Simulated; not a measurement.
Values are calculated unless marked as measured or tabulated.
Problem. Species: Rg. Configuration: [Rn] 5f14 6d10 7s1 (a chosen configuration; the ground configuration is not known). Code: a radial shooting solver on a logarithmic mesh with Libxc functionals. Model: scalar-relativistic Kohn-Sham, MS2 meta-GGA, spin-polarised, spherical densities, finite nucleus; open shells are filled with parallel spins first (spin-orbit coupling, left out, can overturn this in heavy ions); meta-GGA in the generalised Kohn-Sham scheme; Fermi nuclear charge, rms radius 6.05 fm (estimated from 0.836 A^(1/3) + 0.57 fm). Some entries of the table are withheld. Estimate them.

| orbital | occ. | eigenvalue (eV) | <r^2> (bohr^2) |
|---|---|---|---|
| 1s up | 1 | -187575.1 | 0.0001452 |
| 1s down | 1 | -187575.0 | 0.0001452 |
| 2s up | 1 | -38024.39 | 0.002112 |
| 2s down | 1 | -38024.38 | 0.002112 |
| 2p up | 3 | -28747.55 | 0.002180 |
| 2p down | 3 | -28747.54 | 0.002180 |
| 3s up | 1 | -10162.84 | 0.01373 |
| 3s down | 1 | -10162.84 | 0.01373 |
| 3p up | 3 | -7682.845 | 0.01639 |
| 3p down | 3 | -7682.839 | 0.01639 |
| 3d up | 5 | -6146.354 | 0.01400 |
| 3d down | 5 | -6146.348 | 0.01400 |
| 4s down | 1 | -2884.434 | 0.06139 |
| 4s up | 1 | -2884.427 | 0.06139 |
| 4p down | 3 | -2081.508 | 0.07732 |
| 4p up | 3 | -2081.505 | 0.07732 |
| 4d up | 5 | -1495.432 | 0.08350 |
| 4d down | 5 | -1495.428 | 0.08350 |
| 4f up | 7 | -948.0783 | 0.07579 |
| 4f down | 7 | -948.0678 | 0.07579 |
| 5s down | 1 | -734.0949 | 0.2385 |
| 5s up | 1 | -734.0751 | 0.2385 |
| 5p down | 3 | -469.1980 | 0.3186 |
| 5p up | 3 | -469.1753 | 0.3186 |
| 5d up | 5 | -257.1252 | 0.4108 |
| 5d down | 5 | -257.1234 | 0.4108 |
| 6s up | 1 | -125.3973 | 1.011 |
| 6s down | 1 | -125.3828 | 1.011 |
| 5f up | 7 | (1) | 0.6214 |
| 5f down | 7 | (2) | 0.6212 |
| 6p up | 3 | -56.0934 | 1.616 |
| 6p down | 3 | -56.0649 | 1.611 |
| 7s up | 1 | -8.5730 | (3) |
| 7s down | 0 | -7.9460 | (4) |
| 6d up | 5 | -6.5398 | 4.131 |
| 6d down | 5 | -6.1820 | 4.051 |

Solution. 
(1) 5f up eigenvalue (eV): -63.1174
(2) 5f down eigenvalue (eV): -63.0887
(3) 7s up <r^2> (bohr^2): 7.523
(4) 7s down <r^2> (bohr^2): 7.558

The run behind this took 0.31 s of wall time on one thread of Arm Neoverse V2. The host was shared, so the time is rough.
